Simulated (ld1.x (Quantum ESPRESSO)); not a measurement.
LDA (PZ) TM dataset for plutonium (Pu), scalar-relativistic all-electron reference.

| Property | Result |
| --- | --- |
| Element | plutonium (Pu) |
| Generator | ld1.x (Quantum ESPRESSO) 7.5 |
| Type | norm-conserving Troullier–Martins (Kleinman–Bylander form) |
| Functional | LDA (PZ) |
| Relativity | scalar-relativistic |
| Frozen core | [Rn] |
| Valence charge | 8 |
| Reference configuration | 5f6 6d0 7s1.75 7p0.25 |
| Partial waves | 7s (bound): rc 3.10 bohr; 7p (bound): rc 3.10 bohr; 6d (bound, empty): rc 4.20 bohr; 5f (bound): rc 1.10 bohr |
| Local potential | all-electron potential smoothed inside 2.10 bohr (lloc = -1) |
| Core correction | a·sin(br)/r model core inside 0.95 bohr |

All-electron outer shells of the reference configuration (LDA (PZ), scalar-relativistic, ld1.x):

```tsv
shell	level (eV)	outermost node (bohr)	outermost maximum (bohr)
6s	-49.66	0.75	1.29
6p	-22.94	0.85	1.56
7s	-4.31	1.69	3.43
5f	-2.52	0.42	0.99
6d	-1.80	1.03	2.48
7p	-1.25	2.18	5.11
```

(1) Estimate the cutoffs (Ry, on a coarse ladder) from which the occupation-weighted sum of valence levels, in a spherical-Bessel basis at the reference potential, stays within 10 and 1 mRy of its value at 400 Ry.

(2) What does a ghost test show?

(3) Which valence shell sets the plane-wave cutoff?

Results:

(1) 160 Ry and 180 Ry.

(2) Ghost states, extra bound levels that the all-electron valence spectrum of the same l lacks: s at -79.6 eV, p at -17.6 eV. A true bound ghost makes a file unfit for plane-wave use. The logarithmic derivative shows an extra or strongly shifted pseudo pole above the reference energy (s near 1.47 Ry).

(3) 5f: its level needs 160 Ry to come within 1 mRy, against 25 Ry for 7p.

Its largest configuration-test error is -824 meV (5f5 6d0 7s0 7p0). 1 of 9 tests not solved or not reliable. Not counted: 5f5 6d1 7s2 7p0 (solver errors, printed error -427 eV).

The run behind this needed 3.9 s (wall time) on one thread (processor not recorded).
